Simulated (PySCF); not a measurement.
**Excitation energy of Rn by level of theory**

Rn [Rn] (1S) → Rn [Xe] 4f14 5d10 6s1 6p6 6d1 (3D), as a difference of total energies. All numbers are calculated (PySCF 2.14, a scalar-relativistic core potential, in aug-cc-pVTZ-PP with ECP60MDF (6s5p4d2f, 55 functions)). Correlated levels: valence: 5s2 5p6 5d10 frozen. The calculations carry no spin-orbit coupling.

```csv
method,excitation energy (cm⁻¹)
UHF,218310
LDA,200650
PBE,197950
PBE0,204420
r2SCAN,203010
r2SCANh,204940
BP86,198130
M06,200760
HSE06,203770
MP2 (valence),204650
SCS-MP2 (valence),202370
```

The upper state lies above the first ionisation limit, where it may autoionise and the basis confines it.

The promoted electron is Rydberg-like, and one or two diffuse shells describe it only roughly, which tends to raise the upper state.

In the upper state the promoted electron has a positive orbital energy at LDA, PBE, r2SCAN, r2SCANh, BP86, M06, HSE06, so the basis confines it.
